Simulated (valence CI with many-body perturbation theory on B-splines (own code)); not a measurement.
## Run record, Mt96+

Calculated by valence CI with perturbative core correlation (CI+MBPT): three valence electrons over a frozen Dirac-Fock core [Ne], radial functions for each j: 6 s, 6 p, 5 d, 3 f, 1 g, with the one-electron correlation potential Σ1 (screened to all orders), the two-electron term Σ2, the three-electron term Σ3, Breit, model QED; selected single and double excitations, second order for the rest, scaled by the run's own slope (own B-spline code, finite nucleus).

Command, and the settings that its task file holds:

```sh
python run_cv.py task.json out
```

```
atom Mt  Z=109  mass_number=277  rms_radius_fm=6.0196
core [Ne]
valence 3s2 3p1
avg = 1
basis = S
breit = 1
cap = 3000
capref = 1200
cscale = 1
de = 0.0
dress = 0
eps = 2e-08
extrap = 1
h = 0.27
hh = 1
l2 = 3
lcore = 6
maxit = 60
n2 = 5
natural = 1
nlev = 21
nno = [3, 3, 3, 2, 1]
nroot = 26
nsp = [3, 3, 2, 1, 0]
pt2 = 1
qed = 1
rpa = 1
s1 = 1
s2 = 1
s3 = 1
screen = 1
tol = 2e-05
whole = 1
```

It took 7.2 s on 1 thread of Arm Neoverse V1, on a shared host.

Log. The first blocks belong to the next ion, which gives the ionisation energy. Fields: 2J, parity (1 odd), roots, reference size, generating configurations, candidates as configurations/state functions, variational space P, stored matrix elements, Davidson steps; e2 is the range of second-order energies in hartree. The first line gives the box (bohr), its intervals, the orbitals and the steps of their self-consistent field. Window is the range of levels sought, series limit the energy at which the first omitted orbital would enter, core excitation an estimate of the first excitation out of the core, left out the lowest levels not solved, and shifts from estimates the range by which levels moved from their first estimate, all in cm⁻¹.

```
rmax 0.9 intervals 52 orbitals 36 references ['3s2 3p', '3s2 3d', '3s 3p2', '3s 3p 3d', '3p3'] scf 2 t 0.6
2J=0 par=0 roots 2 ref 15 generators 2 cand 92/92 P 107/107 nnz 0 it 0
   second order: generators 4 cand 0/0 e2 -0.00000 -0.00000
2J=0 par=1 roots 2 ref 11 generators 2 cand 73/73 P 84/84 nnz 0 it 0
   second order: generators 2 cand 0/0 e2 -0.00000 -0.00000
reference levels 433, estimated 88, window 44628481 1/cm; series limit 103101307, core excitation 142059155
2J=1 par=1 roots 3 ref 37 generators 4 cand 894/1308 P 418/600 nnz 0 it 0
2J=1 par=1 roots 3 ref 37 generators 5 cand 732/1111 P 890/1311 nnz 0 it 5
   second order: generators 9 cand 260/400 e2 -0.00000 -0.00000
2J=1 par=0 roots 4 ref 41 generators 6 cand 1131/1674 P 410/600 nnz 0 it 0
2J=1 par=0 roots 4 ref 41 generators 7 cand 754/1115 P 960/1401 nnz 0 it 5
   second order: generators 9 cand 204/314 e2 -0.00000 -0.00000
2J=3 par=1 roots 6 ref 60 generators 6 cand 1337/2780 P 353/599 nnz 0 it 0
2J=3 par=1 roots 6 ref 60 generators 9 cand 1022/2241 P 1214/2536 nnz 1.1e+06 it 5
   second order: generators 13 cand 161/304 e2 -0.00000 -0.00000
2J=3 par=0 roots 6 ref 65 generators 6 cand 1075/2124 P 325/600 nnz 0 it 0
2J=3 par=0 roots 6 ref 65 generators 10 cand 1051/2224 P 1095/2199 nnz 0 it 5
   second order: generators 12 cand 281/625 e2 -0.00000 -0.00000
2J=5 par=0 roots 5 ref 63 generators 7 cand 1352/3040 P 340/599 nnz 0 it 0
2J=5 par=0 roots 5 ref 63 generators 9 cand 1051/2504 P 1135/2439 nnz 0 it 5
   second order: generators 11 cand 256/664 e2 -0.00000 -0.00000
2J=5 par=1 roots 5 ref 55 generators 5 cand 1336/3037 P 331/600 nnz 0 it 0
2J=5 par=1 roots 5 ref 55 generators 6 cand 1039/2492 P 1203/2717 nnz 1.3e+06 it 5
   second order: generators 10 cand 167/375 e2 -0.00000 -0.00000
2J=7 par=1 roots 2 ref 36 generators 3 cand 1175/2620 P 353/599 nnz 0 it 0
2J=7 par=1 roots 2 ref 36 generators 4 cand 847/2057 P 963/2113 nnz 0 it 5
   second order: generators 4 cand 237/543 e2 -0.00000 -0.00000
left out: unestimated 67518008, estimated 47061121, shifts from estimates -200 to 19
operators 0.5
```

The Davidson iterations converged.

No measured spectrum was set against this ion. As an estimate, large intervals hold to a few tenths of a per cent, small ones and those within an open d or f shell to about a per cent.

* Valence energy: -2048.451 hartree
* Ionisation energy: 18167 eV (NIST: 18200 ± 400 eV (theoretical))
* Reference configurations for the orbitals: 3s2 3p, 3s2 3d, 3s 3p2, 3s 3p 3d, 3p3
* Radial orbitals: 36
* Box radius: 0.869 bohr
* Largest variational space: 2717
* Lowest levels: (3s^2 3p1/2) J=1/2 0.0, (3s 3p1/2^2) J=1/2 319.8, (3s^2 3p3/2) J=3/2 2594.1, (3s 3p1/2 3p3/2) J=3/2 [a] 2857.6, (3s 3p1/2 3p3/2) J=5/2 2889.0, (3s 3p1/2 3p3/2) J=3/2 [b] 2911.3, (3s 3p1/2 3p3/2) J=1/2 2939.0, (3s^2 3d3/2) J=3/2 2992.1, (3s 3p1/2 3d3/2) J=3/2 [a] 3198.8, (3s 3p1/2 3d3/2) J=5/2 3232.9, (3p1/2^2 3p3/2) J=3/2 3237.8, (3s 3p1/2 3d3/2) J=1/2 3283.4, (3s 3p1/2 3d3/2) J=3/2 [b] 3309.2, (3s^2 3d5/2) J=5/2 3448.9 eV

Levels are named by their leading jj configuration (3d3/2^4 stands for four electrons in 3d with j = 3/2), which in mixed levels can hold well under half, so a name can repeat and another be missing. Letters in brackets count levels of one name in rising energy.
